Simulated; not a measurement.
Species: Mt4+. Configuration: [Rn] 5f14 6d5.

Calculated with a radial shooting solver on a logarithmic mesh with Libxc functionals: non-relativistic Kohn-Sham, LDA (Slater exchange, Perdew-Wang correlation), spin-unpolarised, spherical densities, point nucleus; relativity is left out, which matters for an element this heavy.

Energy parts (eV):
total: -1044202.31
kinetic: 1043965.38
electron-nucleus: -2472028.22
Hartree: 399130.46
exchange-correlation: -15269.93

Orbitals (lengths in bohr, moments of r in powers of bohr; r(max) is where P^2 peaks):
1s: occ. 2; eigenvalue (eV) -142829.5; r(max) 0.009210; <r> 0.01386; <1/r> 108.4
2s: occ. 2; eigenvalue (eV) -25681.24; r(max) 0.04960; <r> 0.05765; <1/r> 25.89
2p: occ. 6; eigenvalue (eV) -24992.77; r(max) 0.03830; <r> 0.04851; <1/r> 25.95
3s: occ. 2; eigenvalue (eV) -6881.440; r(max) 0.1327; <r> 0.1417; <1/r> 10.35
3p: occ. 6; eigenvalue (eV) -6530.516; r(max) 0.1239; <r> 0.1338; <1/r> 10.33
3d: occ. 10; eigenvalue (eV) -5872.347; r(max) 0.09580; <r> 0.1152; <1/r> 10.30
4s: occ. 2; eigenvalue (eV) -1935.498; r(max) 0.2832; <r> 0.2938; <1/r> 4.845
4p: occ. 6; eigenvalue (eV) -1763.671; r(max) 0.2787; <r> 0.2908; <1/r> 4.781
4d: occ. 10; eigenvalue (eV) -1440.119; r(max) 0.2644; <r> 0.2821; <1/r> 4.656
4f: occ. 14; eigenvalue (eV) -984.2753; r(max) 0.2172; <r> 0.2608; <1/r> 4.475
5s: occ. 2; eigenvalue (eV) -488.7783; r(max) 0.5571; <r> 0.5783; <1/r> 2.376
5p: occ. 6; eigenvalue (eV) -414.7252; r(max) 0.5664; <r> 0.5933; <1/r> 2.293
5d: occ. 10; eigenvalue (eV) -280.5368; r(max) 0.5869; <r> 0.6301; <1/r> 2.112
5f: occ. 14; eigenvalue (eV) -111.2501; r(max) 0.6344; <r> 0.7379; <1/r> 1.753
6s: occ. 2; eigenvalue (eV) -109.1817; r(max) 1.139; <r> 1.228; <1/r> 1.060
6p: occ. 6; eigenvalue (eV) -85.4075; r(max) 1.215; <r> 1.333; <1/r> 0.9695
6d: occ. 5; eigenvalue (eV) -48.3173; r(max) 1.451; <r> 1.668; <1/r> 0.7621

The highest occupied level is 6d at -48.317 eV. Virial ratio -V/T = 2.00023. Summed over all electrons, <r^2> = 50.53 bohr^2, which gives a Langevin (diamagnetic) susceptibility term of -40 x 10^-6 cm^3/mol. The electron density at the nucleus is 9.389e+05 e/bohr^3. The density falls to 0.001 e/bohr^3 at r = 3.36 bohr. For comparison, the ionisation energy in NIST's Atomic Spectra Database is 50 eV (theoretical). In exact Kohn-Sham theory the highest level is minus the ionisation energy, but local and semilocal functionals leave it too shallow, through self-interaction and a potential that decays too fast; potentials with the right tail come closer.

Beside tabulated values, note that spin-unpolarised runs miss the spin-polarisation part of the exchange energy of open shells.

Run time: the run behind this took 0.14 s (wall time) on one thread (processor not recorded).
